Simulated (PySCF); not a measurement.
Isomers of C5H12N2Si, mass 128.077 u with the commonest isotopes. Level of theory: PBE0/pcSseg-1 in PySCF (dipole) on a GFN2-xTB geometry, gas phase. One conformer each, none proved a minimum here; rigid rotors.

Question: Order these by rotational constant A, smallest first.
A. `[CH3:1][CH:2]([CH3:3])[NH:4][Si@H:5]1[CH2:6][CH:7]=[N:8]1` with C1–C2–N4–Si5 -154°, C2–N4–Si5–C6 166°
B. `[CH3:1][N:2]([CH3:3])[C@@H:4]1[CH:5]=[N:6][SiH2:7][CH2:8]1` with C1–N2–C4–C5 -169°, N2–C4–C5–N6 -140°, C5–N6–Si7–C8 6°, N6–Si7–C8–C4 -11°, N2–C4–C8–Si7 138°
C. `[CH:1]#[C:2][CH2:3][C@H:4]([CH2:5][NH2:6])[NH:7][SiH3:8]` with C2–C3–C4–C5 -67°, C3–C4–C5–N6 175°, C4–C5–N6–H 175° and -66°, C3–C4–N7–Si8 42°
D. `[CH2:1]=[N:2][CH2:3][C@H:4]([CH3:5])[SiH2:6][N:7]=[CH2:8]` with C1–N2–C3–C4 118°, N2–C3–C4–C5 166°, C3–C4–Si6–N7 55°, C4–Si6–N7–C8 -114°
E. `[CH3:1][CH2:2][CH2:3][NH:4][Si@@H:5]1[CH2:6][CH:7]=[N:8]1` with C1–C2–C3–N4 68°, C2–C3–N4–Si5 -88°, C3–N4–Si5–C6 -167°

Answer: D (1863 MHz), C (2155 MHz), B (3545 MHz), E (3635 MHz), A (4246 MHz).

Question: Order these by dipole moment, smallest first.
A. `[CH3:1][N:2]([CH3:3])[C@@H:4]1[CH:5]=[N:6][SiH2:7][CH2:8]1` with C1–N2–C4–C5 -169°, N2–C4–C5–N6 -140°, C5–N6–Si7–C8 6°, N6–Si7–C8–C4 -11°, N2–C4–C8–Si7 138°
B. `[CH2:1]=[N:2][CH2:3][C@H:4]([CH3:5])[SiH2:6][N:7]=[CH2:8]` with C1–N2–C3–C4 118°, N2–C3–C4–C5 166°, C3–C4–Si6–N7 55°, C4–Si6–N7–C8 -114°
C. `[CH:1]#[C:2][CH2:3][C@H:4]([CH2:5][NH2:6])[NH:7][SiH3:8]` with C2–C3–C4–C5 -67°, C3–C4–C5–N6 175°, C4–C5–N6–H 175° and -66°, C3–C4–N7–Si8 42°

Answer: C (2.03 D), B (2.31 D), A (2.62 D).

Question: Order these by radius of gyration √(Σ m r²/M), smallest first.
A. `[CH:1]#[C:2][CH2:3][C@H:4]([CH2:5][NH2:6])[NH:7][SiH3:8]` with C2–C3–C4–C5 -67°, C3–C4–C5–N6 175°, C4–C5–N6–H 175° and -66°, C3–C4–N7–Si8 42°
B. `[CH3:1][CH2:2][CH2:3][NH:4][Si@@H:5]1[CH2:6][CH:7]=[N:8]1` with C1–C2–C3–N4 68°, C2–C3–N4–Si5 -88°, C3–N4–Si5–C6 -167°
C. `[CH3:1][N:2]([CH3:3])[C@@H:4]1[CH:5]=[N:6][SiH2:7][CH2:8]1` with C1–N2–C4–C5 -169°, N2–C4–C5–N6 -140°, C5–N6–Si7–C8 6°, N6–Si7–C8–C4 -11°, N2–C4–C8–Si7 138°
D. `[CH2:1]=[N:2][CH2:3][C@H:4]([CH3:5])[SiH2:6][N:7]=[CH2:8]` with C1–N2–C3–C4 118°, N2–C3–C4–C5 166°, C3–C4–Si6–N7 55°, C4–Si6–N7–C8 -114°

Answer: C (2.053 Å), D (2.086 Å), B (2.188 Å), A (2.294 Å).

```json
{"SMILES": "C#CC[C@H](CN)N[SiH3]", "point group": "C1", "Ia (u·Å²)": "234.53", "Ib (u·Å²)": "466.29", "Ic (u·Å²)": "646.76", "κ": "-0.56", "μa (D)": "1.15", "μb (D)": "1.65", "μc (D)": "0.31"}
{"SMILES": "C=NC[C@H](C)[SiH2]N=C", "point group": "C1", "Ia (u·Å²)": "271.34", "Ib (u·Å²)": "351.14", "Ic (u·Å²)": "491.85", "κ": "-0.01", "μa (D)": "2.17", "μb (D)": "0.71", "μc (D)": "0.33"}
{"SMILES": "CC(C)N[Si@H]1CC=N1", "point group": "C1", "Ia (u·Å²)": "119.03", "Ib (u·Å²)": "568.57", "Ic (u·Å²)": "636.78", "κ": "-0.94", "μa (D)": "1.32", "μb (D)": "1.72", "μc (D)": "0.38"}
{"SMILES": "CCCN[Si@@H]1CC=N1", "point group": "C1", "Ia (u·Å²)": "139.02", "Ib (u·Å²)": "500.04", "Ic (u·Å²)": "586.99", "κ": "-0.89", "μa (D)": "0.56", "μb (D)": "1.86", "μc (D)": "0.55"}
{"SMILES": "CN(C)[C@@H]1C=N[SiH2]C1", "point group": "C1", "Ia (u·Å²)": "142.57", "Ib (u·Å²)": "446.74", "Ic (u·Å²)": "490.21", "κ": "-0.92", "μa (D)": "1.76", "μb (D)": "1.92", "μc (D)": "0.26"}
```

Run times: 5 timed runs behind this (PBE0/pcSseg-1 NMR shielding; inputs of 20 atoms) needed 33 to 87 s of wall time each (median 50 s), on one thread of various Arm Neoverse processors. The hosts were shared, so the times are rough.
